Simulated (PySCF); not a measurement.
Symmetry of computed structures. Theory: PySCF, PBE0-D3(BJ)/def2-SVP geometry optimisation, gas phase. The symmetry is that of the one conformer found, every atom within 0.08 Å of its image; none is proved a minimum here.

Question: `[S:1]=[CH:2][c:3]1[cH:4][cH:5][cH:6][o:7]1` with S1–C2–C3–C4 0°: symmetry, top, dipole?

Answer: Cs; near-prolate asymmetric top; symmetry number 1; 2 operations, which sort the 11 atoms into 11 sets; dipole 3.57 D, in the ab plane, which is the mirror; A, B, C = 7805, 1302, 1116 MHz; heavy atoms equivalent by symmetry: none.

Question: What symmetry has `[O:1]=[CH:2][c:3]1[cH:4][cH:5][cH:6][s:7]1` with O1–C2–C3–C4 0°?

Answer: Cs; asymmetric top; symmetry number 1; 2 operations, which sort the 11 atoms into 11 sets; dipole 3.25 D, in the ab plane, which is the mirror; A, B, C = 5037, 1792, 1322 MHz; heavy atoms equivalent by symmetry: none.

Question: `[F:1][CH:2]([F:3])[CH:4]=[S:5]` with F1–C2–C4–S5 -122°: symmetry, top, dipole?

Answer: Cs; near-prolate asymmetric top; symmetry number 1; 2 operations, which sort the 7 atoms into 6 sets; dipole 0.31 D, in the ac plane, which is the mirror; A, B, C = 9286, 2206, 1907 MHz; heavy atoms equivalent by symmetry: F1/F3.

Question: What symmetry has `[O:1]=[C:2]1[CH:3]=[CH:4][S:5][CH:6][CH+:7]1` (charge +1 and doublet state)?

Answer: C2v; asymmetric top; symmetry number 2; 4 operations, which sort the 11 atoms into 7 sets; dipole about the centre of mass 3.32 D, along a, the twofold axis; A, B, C = 4975, 1946, 1399 MHz; heavy atoms equivalent by symmetry: C3/C7, C4/C6.

Timing: 4 timed runs behind this (PBE0-D3(BJ)/def2-SVP geometry optimisation; inputs of 7 to 11 atoms) took 20 s to 2.3 min of wall time each, on one thread of Arm Neoverse V1 (where recorded). Some hosts were shared with other jobs, which can slow a run.
